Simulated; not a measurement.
The numbers below are computed, except where a source is named.
Np15+, 78 electrons, occupied as [Xe] 4f14 5d10.

Code: a radial shooting solver on a logarithmic mesh with Libxc functionals. Model: scalar-relativistic Kohn-Sham, exchange-only LDA, spin-polarised, spherical densities, point nucleus.

Energy parts (eV):
part                   energy
total              -780512.82
kinetic             923774.87
electron-nucleus  -1961339.68
Hartree             269254.81
exchange            -12202.82

Orbitals (lengths in bohr, moments of r in powers of bohr):
orbital,occ.,eigenvalue (eV),<1/r>,<r^2>
1s,2,-119399.8,125.4,0.0002535
2s,2,-22627.89,29.55,0.003784
2p,6,-18764.69,24.48,0.003407
3s,2,-5925.986,10.87,0.02425
3p,6,-4857.225,9.455,0.02613
3d,10,-3947.943,8.764,0.02177
4s,2,-1708.548,4.754,0.1116
4p,6,-1359.350,4.166,0.1306
4d,10,-1014.492,3.766,0.1421
4f,14,-651.0576,3.429,0.1398
5s,2,-573.7101,2.178,0.4649
5p,6,-462.3937,1.892,0.5812
5d,10,-345.2664,1.618,0.7543

The highest occupied level is 5d at -345.27 eV. Summed over all electrons, <r^2> = 16.80 bohr^2, which gives a Langevin (diamagnetic) susceptibility term of -13.3 x 10^-6 cm^3/mol.

Cost: the calculation behind this took 0.31 s of wall time on one thread (processor not recorded).
